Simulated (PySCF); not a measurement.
Level of theory: M06-2X/def2-TZVP // B3LYP-D3(BJ)/def2-TZVP in PySCF.

```python
import json, numpy as np
from pyscf import gto, dft
from fastk import lowrank_exchange
atoms = """
N     -2.411273    -0.337893    -0.158685
C     -1.087510    -0.155066    -0.073426
C      0.117682    -0.031862    -0.027317
Si     1.913628     0.156657     0.044867
H     -2.928682     0.354337    -0.679781
H     -2.879465    -0.637947     0.683455
H      2.606310    -0.895000    -0.736496
H      2.299799     1.477271    -0.504422
H      2.369511     0.069504     1.451805
"""
def scf(charge, spin, dm0=None):
    mol = gto.M(atom=atoms, basis='def2-tzvp', ecp={}, charge=charge, spin=spin, verbose=4, max_memory=4298)
    mf = dft.KS(mol, xc='m062x').density_fit(auxbasis="def2-universal-jkfit")
    mf.grids.level = 4
    mf.conv_tol = 1e-8
    mf.max_cycle = 60
    mf.kernel(dm0)
    if not mf.converged:
        mf = mf.newton().run(mf.mo_coeff, mf.mo_occ).undo_soscf()
    return mf
mf = scf(0, 0)
lowrank_exchange(mf)  # same exchange matrices as the stock routine, built faster for response steps
e, occ = np.ravel(mf.mo_energy), np.ravel(mf.mo_occ)
ev = 27.211386245988
occupied, empty = np.sort(e[occ > 0]) * ev, np.sort(e[occ == 0]) * ev
print("highest occupied levels (eV):", np.round(occupied[-6:], 3))
print("lowest empty levels (eV):", np.round(empty[:6], 3))
res = dict(converged=bool(mf.converged), energy=mf.e_tot, dispersion=float(mf.get_dispersion()) if mf.do_disp() else 0.0, nlc=bool(mf.do_nlc()), nao=mf.mol.nao, cycles=mf.cycles,
           occupied=occupied[-8:].tolist(), empty=empty[:8].tolist(), dipole=mf.dip_moment().tolist(), s2=float(mf.spin_square()[0]),
           mulliken=mf.mulliken_pop(verbose=3)[1].tolist(), meta_lowdin=mf.mulliken_meta(verbose=3)[1].tolist())
mf.grids = dft.gen_grid.Grids(mf.mol).set(level=2).build()  # coarser grid for the response steps
for singlet, n in ((True, 6), (False, 3)):
    td = mf.TDA(); td.singlet = singlet; td.nstates = n; td.conv_tol = 1e-4; td.kernel(); td.analyze(verbose=3)
    res["singlets" if singlet else "triplets"] = dict(e=(td.e * ev).tolist(), converged=np.ravel(td.converged).tolist(), f=td.oscillator_strength().tolist() if singlet else None)
dm = mf.make_rdm1()
res["vertical"] = []
for charge, spin in [(1, 1)]:
    ion = scf(charge, spin, np.array([dm / 2, dm / 2]) if dm.ndim == 2 else dm.sum(0))
    res["vertical"].append(dict(charge=charge, spin=spin, energy=ion.e_tot, converged=bool(ion.converged), s2=float(ion.spin_square()[0]), homo=float(np.ravel(ion.mo_energy)[np.ravel(ion.mo_occ) > 0].max() * ev)))
json.dump(res, open("result.json", "w"))
```

Output (fastk is a local helper that only speeds up exchange builds; the second block of atomic charges is the meta-Löwdin one):

```
nuclear repulsion = 132.560712524458
number of shells = 66
number of NR pGTOs = 241
number of NR cGTOs = 160
basis = def2-tzvp
ecp = {}

******** <class 'pyscf.df.df_jk.DFRKS'> ********
method = DFRKS
initial guess = minao
damping factor = 0
level_shift factor = 0
DIIS = <class 'pyscf.scf.diis.CDIIS'>
diis_start_cycle = 1
diis_space = 8
diis_damp = 0
SCF conv_tol = 1e-08
SCF conv_tol_grad = None
SCF max_cycles = 60
direct_scf = False
XC library pyscf.dft.libxc version 7.1.2
    S. Lehtola, C. Steigemann, M. J. T. Oliveira, and M. A. L. Marques,  SoftwareX 7, 1–5 (2018)
XC functionals = m062x
    Y. Zhao and D. G. Truhlar,  Theor. Chem. Acc. 120, 215 (2008)
    Y. Zhao and D. G. Truhlar,  Theor. Chem. Acc. 120, 215 (2008)
radial grids:
    Treutler-Ahlrichs [JCP 102, 346 (1995); DOI:10.1063/1.469408] (M4) radial grids

becke partition: Becke, JCP 88, 2547 (1988); DOI:10.1063/1.454033
grids dens level: 4
symmetrized grids: False
small_rho_cutoff = 0
Initial guess from minao.
tot grids = 192552
******** <class 'pyscf.df.df.DF'> ********
auxbasis = def2-universal-jkfit
init E= -423.817982020122
  HOMO = -0.263793127027498  LUMO = -0.0236667295519561  gap/eV = 6.53417
cycle= 1 E= -423.333464898974  delta_E= 0.485  |g|= 0.406  |ddm|= 3.17
  HOMO = -0.244643469956159  LUMO = 0.0275114031022198  gap/eV = 7.40571
cycle= 2 E= -423.320016660515  delta_E= 0.0134  |g|= 0.478  |ddm|= 0.982
  HOMO = -0.281084177899622  LUMO = 0.0412088188747847  gap/eV = 8.77004
cycle= 3 E= -423.374143736791  delta_E= -0.0541  |g|= 0.119  |ddm|= 0.425
  HOMO = -0.291983053886575  LUMO = 0.0378085506963516  gap/eV = 8.97409
cycle= 4 E= -423.377455603058  delta_E= -0.00331  |g|= 0.0318  |ddm|= 0.133
  HOMO = -0.286757723421282  LUMO = 0.0416552683760891  gap/eV = 8.93657
cycle= 5 E= -423.377710682941  delta_E= -0.000255  |g|= 0.00376  |ddm|= 0.059
  HOMO = -0.287378998908927  LUMO = 0.0411591584122327  gap/eV = 8.93998
cycle= 6 E= -423.377714940833  delta_E= -4.26e-06  |g|= 0.00123  |ddm|= 0.00915
  HOMO = -0.28728155154338  LUMO = 0.0412973097489266  gap/eV = 8.94109
cycle= 7 E= -423.377715307909  delta_E= -3.67e-07  |g|= 0.000565  |ddm|= 0.00277
  HOMO = -0.28726298874949  LUMO = 0.0412973419826706  gap/eV = 8.94058
cycle= 8 E= -423.377715381654  delta_E= -7.37e-08  |g|= 0.00012  |ddm|= 0.000732
  HOMO = -0.287275275860488  LUMO = 0.041288569920653  gap/eV = 8.94068
cycle= 9 E= -423.37771538797  delta_E= -6.32e-09  |g|= 2.4e-05  |ddm|= 0.000283
  HOMO = -0.287273918946745  LUMO = 0.0412907357973108  gap/eV = 8.94070
Extra cycle  E= -423.377715388305  delta_E= -3.35e-10  |g|= 1.48e-05  |ddm|= 6.46e-05
converged SCF energy = -423.377715388305
highest occupied levels (eV): [-12.345 -12.186 -11.082 -10.88   -9.074  -7.817]
lowest empty levels (eV): [1.124 1.205 1.771 2.008 2.899 2.928]
Dipole moment(X, Y, Z, Debye): -2.63060,  0.47942,  0.44413
 ** Mulliken atomic charges  **
charge of    0N =     -0.53737
charge of    1C =      0.22322
charge of    2C =     -0.36258
charge of    3Si =      0.23592
charge of    4H =      0.26802
charge of    5H =      0.26803
charge of    6H =     -0.03210
charge of    7H =     -0.03155
charge of    8H =     -0.03159
 ** Mulliken atomic charges  **
charge of    0N =     -0.43362
charge of    1C =      0.08394
charge of    2C =     -0.41395
charge of    3Si =      0.53610
charge of    4H =      0.26252
charge of    5H =      0.26252
charge of    6H =     -0.10235
charge of    7H =     -0.09754
charge of    8H =     -0.09762
tot grids = 72200

******** <class 'pyscf.tdscf.rks.TDA'> for <class 'pyscf.df.df_jk.DFRKS'> ********
nstates = 6 singlet
deg_eia_thresh = 1.000e-03
wfnsym = None
conv_tol = 0.0001
eigh lindep = 1e-12
eigh level_shift = 0
eigh max_cycle = 100

Excitation energies (eV)
[4.92048545 6.0934043  6.36003013 6.95113496 7.28181344 7.59247201]

** Singlet excitation energies and oscillator strengths **
Excited State   1:      4.92049 eV    251.98 nm  f=0.0000
Excited State   2:      6.09340 eV    203.47 nm  f=0.0070
Excited State   3:      6.36003 eV    194.94 nm  f=0.0271
Excited State   4:      6.95113 eV    178.37 nm  f=0.0002
Excited State   5:      7.28181 eV    170.27 nm  f=0.0120
Excited State   6:      7.59247 eV    163.30 nm  f=0.0042

******** <class 'pyscf.tdscf.rks.TDA'> for <class 'pyscf.df.df_jk.DFRKS'> ********
nstates = 3 triplet
deg_eia_thresh = 1.000e-03
wfnsym = None
conv_tol = 0.0001
eigh lindep = 1e-12
eigh level_shift = 0
eigh max_cycle = 100

Excitation energies (eV)
[4.76528024 5.18468516 5.79612365]

** Triplet excitation energies and oscillator strengths **
Excited State   1:      4.76528 eV    260.18 nm  f=0.0000
Excited State   2:      5.18469 eV    239.14 nm  f=0.0000
Excited State   3:      5.79612 eV    213.91 nm  f=0.0000

nuclear repulsion = 132.560712524458
number of shells = 66
number of NR pGTOs = 241
number of NR cGTOs = 160
basis = def2-tzvp
ecp = {}

******** <class 'pyscf.df.df_jk.DFUKS'> ********
method = DFUKS
initial guess = minao
damping factor = 0
level_shift factor = 0
DIIS = <class 'pyscf.scf.diis.CDIIS'>
diis_start_cycle = 1
diis_space = 8
diis_damp = 0
SCF conv_tol = 1e-08
SCF conv_tol_grad = None
SCF max_cycles = 60
direct_scf = False
number electrons alpha = 19  beta = 18
XC library pyscf.dft.libxc version 7.1.2
    S. Lehtola, C. Steigemann, M. J. T. Oliveira, and M. A. L. Marques,  SoftwareX 7, 1–5 (2018)
XC functionals = m062x
    Y. Zhao and D. G. Truhlar,  Theor. Chem. Acc. 120, 215 (2008)
    Y. Zhao and D. G. Truhlar,  Theor. Chem. Acc. 120, 215 (2008)
radial grids:
    Treutler-Ahlrichs [JCP 102, 346 (1995); DOI:10.1063/1.469408] (M4) radial grids

becke partition: Becke, JCP 88, 2547 (1988); DOI:10.1063/1.454033
grids dens level: 4
symmetrized grids: False
small_rho_cutoff = 0
tot grids = 192552
******** <class 'pyscf.df.df.DF'> ********
auxbasis = def2-universal-jkfit
init E= -423.377715388305
  alpha nocc = 19  HOMO = -0.287274530882826  LUMO = 0.0412896119388643
  beta  nocc = 18  HOMO = -0.33346210642565  LUMO = -0.28727453088284

WARN: HOMO -0.287274530882826 >= LUMO -0.28727453088284

cycle= 1 E= -423.00338962945  delta_E= 0.374  |g|= 0.244  |ddm|= 0.477
  alpha nocc = 19  HOMO = -0.570553619800084  LUMO = -0.251651653497454
  beta  nocc = 18  HOMO = -0.567820486031979  LUMO = -0.456146268009732
  HOMO = -0.567820486032  LUMO = -0.45614626801  gap/eV = 3.03881
cycle= 2 E= -423.022488830988  delta_E= -0.0191  |g|= 0.21  |ddm|= 0.667
  alpha nocc = 19  HOMO = -0.560243636921749  LUMO = -0.185825630016556
  beta  nocc = 18  HOMO = -0.562051430067233  LUMO = -0.383971658989413
  HOMO = -0.560243636922  LUMO = -0.383971658989  gap/eV = 4.79660
cycle= 3 E= -423.047145951263  delta_E= -0.0247  |g|= 0.0262  |ddm|= 0.219
  alpha nocc = 19  HOMO = -0.555197746234139  LUMO = -0.181362602716487
  beta  nocc = 18  HOMO = -0.557456964836813  LUMO = -0.372984320046168
  HOMO = -0.555197746234  LUMO = -0.372984320046  gap/eV = 4.95828
cycle= 4 E= -423.047494634177  delta_E= -0.000349  |g|= 0.0234  |ddm|= 0.106
  alpha nocc = 19  HOMO = -0.554221787281137  LUMO = -0.180000083663966
  beta  nocc = 18  HOMO = -0.555757976362431  LUMO = -0.370112647666399
  HOMO = -0.554221787281  LUMO = -0.370112647666  gap/eV = 5.00986
cycle= 5 E= -423.047819946097  delta_E= -0.000325  |g|= 0.0068  |ddm|= 0.0265
  alpha nocc = 19  HOMO = -0.555346530808302  LUMO = -0.180923081260058
  beta  nocc = 18  HOMO = -0.556560021237104  LUMO = -0.369105454719193
  HOMO = -0.555346530808  LUMO = -0.369105454719  gap/eV = 5.06788
cycle= 6 E= -423.047895013451  delta_E= -7.51e-05  |g|= 0.0031  |ddm|= 0.0184
  alpha nocc = 19  HOMO = -0.555192599736626  LUMO = -0.181200182003703
  beta  nocc = 18  HOMO = -0.556353841783996  LUMO = -0.36867814531475
  HOMO = -0.555192599737  LUMO = -0.368678145315  gap/eV = 5.07532
cycle= 7 E= -423.047916860812  delta_E= -2.18e-05  |g|= 0.00106  |ddm|= 0.0108
  alpha nocc = 19  HOMO = -0.55503336771603  LUMO = -0.18135987455182
  beta  nocc = 18  HOMO = -0.556346108661394  LUMO = -0.368650815352918
  HOMO = -0.555033367716  LUMO = -0.368650815353  gap/eV = 5.07173
cycle= 8 E= -423.047920894919  delta_E= -4.03e-06  |g|= 0.000459  |ddm|= 0.00594
  alpha nocc = 19  HOMO = -0.55496471792355  LUMO = -0.181303645124071
  beta  nocc = 18  HOMO = -0.55635466169142  LUMO = -0.368638065277896
  HOMO = -0.554964717924  LUMO = -0.368638065278  gap/eV = 5.07021
cycle= 9 E= -423.047921468888  delta_E= -5.74e-07  |g|= 0.000289  |ddm|= 0.00235
  alpha nocc = 19  HOMO = -0.554954208263632  LUMO = -0.181319973153382
  beta  nocc = 18  HOMO = -0.556367513252022  LUMO = -0.36865402627549
  HOMO = -0.554954208264  LUMO = -0.368654026275  gap/eV = 5.06949
cycle= 10 E= -423.047921547334  delta_E= -7.84e-08  |g|= 0.000107  |ddm|= 0.000572
  alpha nocc = 19  HOMO = -0.554941541193046  LUMO = -0.181306006516177
  beta  nocc = 18  HOMO = -0.556362153762623  LUMO = -0.36864804763167
  HOMO = -0.554941541193  LUMO = -0.368648047632  gap/eV = 5.06930
cycle= 11 E= -423.047921563705  delta_E= -1.64e-08  |g|= 2.97e-05  |ddm|= 0.000371
  alpha nocc = 19  HOMO = -0.554941566952089  LUMO = -0.181295654872759
  beta  nocc = 18  HOMO = -0.556362039818436  LUMO = -0.368643322742816
  HOMO = -0.554941566952  LUMO = -0.368643322743  gap/eV = 5.06943
cycle= 12 E= -423.047921565724  delta_E= -2.02e-09  |g|= 1.21e-05  |ddm|= 0.000142
  alpha nocc = 19  HOMO = -0.554946240098128  LUMO = -0.181300457348801
  beta  nocc = 18  HOMO = -0.556364027041687  LUMO = -0.368648863401642
  HOMO = -0.554946240098  LUMO = -0.368648863402  gap/eV = 5.06941
Extra cycle  E= -423.047921565956  delta_E= -2.32e-10  |g|= 8.58e-06  |ddm|= 3.7e-05
converged SCF energy = -423.047921565956  <S^2> = 0.76348645  2S+1 = 2.0134413
```

Cost: about 13 core-minutes (a rough figure).
